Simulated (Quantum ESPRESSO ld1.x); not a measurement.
Bk LIII, 45 electrons, occupied as [Kr] 4d8 5f1 (not the ground configuration). All-electron calculation, Dirac Kohn-Sham, relativistic LDA (MacDonald-Vosko exchange, VWN5 correlation), spin-unpolarised, spherical densities, point nucleus; open shells fill j = l - 1/2 first. Program: ld1.x of Quantum ESPRESSO 7.5.

Normalised radial functions P(r) = r R(r) (large component), r in bohr:

r,4p1/2,5f7/2
0.0006683,0.0561,0.0000
0.0009812,0.0771,0.0000
0.001441,0.1075,0.0000
0.002115,0.1526,0.0000
0.003105,0.2198,0.0000
0.004559,0.3197,0.0000
0.006693,0.4636,0.0001
0.009826,0.6549,0.0004
0.01443,0.8657,0.0018
0.02118,0.9953,0.0071
0.03085,0.8449,0.0252
0.04529,0.1847,0.0837
0.06649,-0.8689,0.2424
0.09762,-1.3891,0.5765
0.1433,-0.2329,1.0167
0.2104,1.7846,1.0412
0.3089,2.0759,-0.0471
0.4535,0.7823,-1.4819
0.6658,0.0834,-1.2899
0.9775,0.0016,-0.2884
1.435,0.0000,-0.0115

4p1/2: eigenvalue -3848.3 eV, 2 radial nodes at r = 0.0487, 0.150 bohr, <r> = 0.271 bohr, 90 % of the charge inside 0.390 bohr. 5f7/2 (empty): eigenvalue -1699.7 eV, 1 radial node at r = 0.305 bohr, <r> = 0.516 bohr, 90 % of the charge inside 0.739 bohr.

The calculation behind this took 0.89 s of wall time on one thread (processor not recorded).
